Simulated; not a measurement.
No II, 101 electrons, occupied as [Rn] 5f14 6d(3/2: 1, 5/2: 0) (not the ground configuration). Method: Dirac Kohn-Sham, relativistic LDA (MacDonald-Vosko exchange, VWN5 correlation), spin-unpolarised, spherical densities, finite nucleus; Fermi nuclear charge, rms radius 5.9 fm (estimated from 0.836 A^(1/3) + 0.57 fm); computed with a radial shooting solver on a logarithmic mesh with Libxc functionals.

Normalised radial functions P(r) = r R(r) (large component), r in bohr:

r,5d5/2,6s1/2,5f7/2
0.001091,0.0000,0.0997,0.0000
0.001763,0.0001,0.1253,0.0000
0.00285,0.0005,0.1469,0.0000
0.004605,0.0019,0.1512,0.0000
0.007383,0.0069,0.1166,0.0001
0.01193,0.0238,0.0178,0.0004
0.01928,0.0753,-0.1341,0.0024
0.03116,0.2051,-0.2227,0.0119
0.05036,0.4326,-0.0461,0.0511
0.08138,0.5618,0.2869,0.1740
0.1315,0.0953,0.0694,0.4147
0.2126,-0.7343,-0.4281,0.5480
0.3435,-0.2207,0.2767,0.0812
0.5551,1.2177,0.3796,-0.7807
0.8971,1.0538,-0.9169,-1.0171
1.438,0.2605,-0.8740,-0.6314
2.324,0.0171,-0.2102,-0.2519
3.756,0.0002,-0.0122,-0.0677
6.07,0.0000,-0.0001,-0.0097
9.81,0.0000,0.0000,-0.0004

5d5/2: eigenvalue -145.15 eV, 2 radial nodes at r = 0.139, 0.368 bohr, <r> = 0.729 bohr, 90 % of the charge inside 1.06 bohr. 6s1/2: eigenvalue -68.984 eV, 5 radial nodes at r = 0.0127, 0.0537, 0.139, 0.302, 0.641 bohr, <r> = 1.21 bohr, 90 % of the charge inside 1.73 bohr. 5f7/2: eigenvalue -10.971 eV, 1 radial node at r = 0.360 bohr, <r> = 1.08 bohr, 90 % of the charge inside 1.76 bohr.

Time and hardware: the calculation behind this took 0.17 s (wall time) on one thread (processor not recorded).
